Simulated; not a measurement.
Computed with an electronic-structure code on PBE0-D4/def2-TZVP structures; ΔE is electronic, products minus reactants. CCSD(T)/CBS adds triple-zeta CCSD(T) − MP2 to the extrapolated MP2 energy (def2 sets, frozen cores). Double bonds are as drawn, so ΔE can hold a change between cis and trans. DFT in def2-TZVPP. Scalar relativity is left out up to krypton. Each species was taken in one conformer, which may not be the lowest.

Reaction (formal exchange of groups at a Zn–C bond): `N[CH2][ZnH]` + `C/C(F)=C/N` → `C/C(F)=[CH]\[ZnH]` + `NCN`

`N[CH2][ZnH]`:

Cartesian coordinates in Å:
```
N -1.065 -0.637 0.067
C 0.369 -0.354 0.180
Zn 0.712 1.557 -0.106
H -1.395 -0.484 -0.876
H -1.265 -1.607 0.284
H 1.011 -0.991 -0.449
H 0.674 -0.552 1.214
H 0.959 3.069 -0.315
```

`C/C(F)=C/N`:

```xyz
11

C    -1.205    1.224    0.168
C    -0.058    0.308    0.327
F     0.710    0.588    1.415
C     0.288   -0.730   -0.427
N     1.326   -1.611   -0.148
H    -1.774    0.962   -0.725
H    -0.870    2.262    0.072
H    -1.877    1.173    1.031
H    -0.321   -0.963   -1.291
H     1.809   -1.950   -0.965
H     1.973   -1.263    0.543
```

`C/C(F)=[CH]\[ZnH]`:

```xyz
10

C    -1.055   -0.597   -0.612
C     0.187   -0.803    0.175
F     0.380   -2.128    0.392
C     1.056    0.080    0.651
Zn    0.902    1.975    0.416
H    -1.236    0.461   -0.800
H    -0.986   -1.118   -1.571
H    -1.915   -1.011   -0.079
H     1.889   -0.354    1.201
H     0.778    3.495    0.227
```

`NCN`:

Z-matrix (Å, degrees):
```
C
N 1 1.459
N 1 1.440 2 113.7
H 1 1.094 2 106.9 3 -119.6
H 1 1.099 2 113.6 3 122.8
H 2 1.013 1 110.9 3 166.8
H 2 1.014 1 110.8 3 -74.4
H 3 1.012 1 110.9 2 70.0
H 3 1.014 1 109.4 2 -47.9
```

| level | ΔE (kJ/mol) | difference from CCSD(T)/CBS |
| --- | --- | --- |
| r2SCAN-D4 | -34.2 | 3.1 |
| PBE0-D4 | -31.3 | 6.0 |
| B2PLYP | -35.4 | 1.9 |
| PBE | -27.2 | 10.1 |
| r2SCAN | -34.1 | 3.2 |
| SCS-MP2/def2-TZVPP | -41.5 | -4.2 |
| CCSD(T)/def2-TZVPP | -41.0 | -3.7 |
| HF/def2-QZVPP | -43.0 | -5.7 |
| HF/CBS(def2) | -42.9 | -5.6 |
| CCSD/CBS(def2) | -36.8 | 0.5 |
| CCSD(T)/CBS | -37.3 | 0 |

Largest T1 diagnostic among the species: 0.014.

From PBE to PBE0 (25 % exact exchange), in def2-TZVPP and without D4, ΔE moves by −3.4 kJ/mol.

CCSD(T)/CBS has its own doubt, a few kJ/mol, so smaller differences from it don't rank the levels.

Wall-clock times of runs on species here (8 to 11 atoms): PBE0-D4/def2-TZVPP single point (4 runs), 1.9 to 4.1 s each on 2 to 4 threads; r2SCAN-D4/def2-TZVPP single point (4 runs), 3.6 to 6.5 s each on 2 to 4 threads; MP2/def2-QZVPP single point (2 runs), 14 to 20 s each on 2 to 4 threads; PBE0-D4/def2-TZVP relaxation (4 runs), 14 to 33 s each on 2 to 4 threads; CCSD(T)/def2-TZVPP single point (2 runs), 33 to 80 s each on 2 to 4 threads; PBE0-D4/def2-TZVP vibrational analysis (2 runs), 65 s to 1.8 min each on 2 threads. They ran on various Arm Neoverse and Intel Xeon processors. The hosts were shared, and the program was a development build.
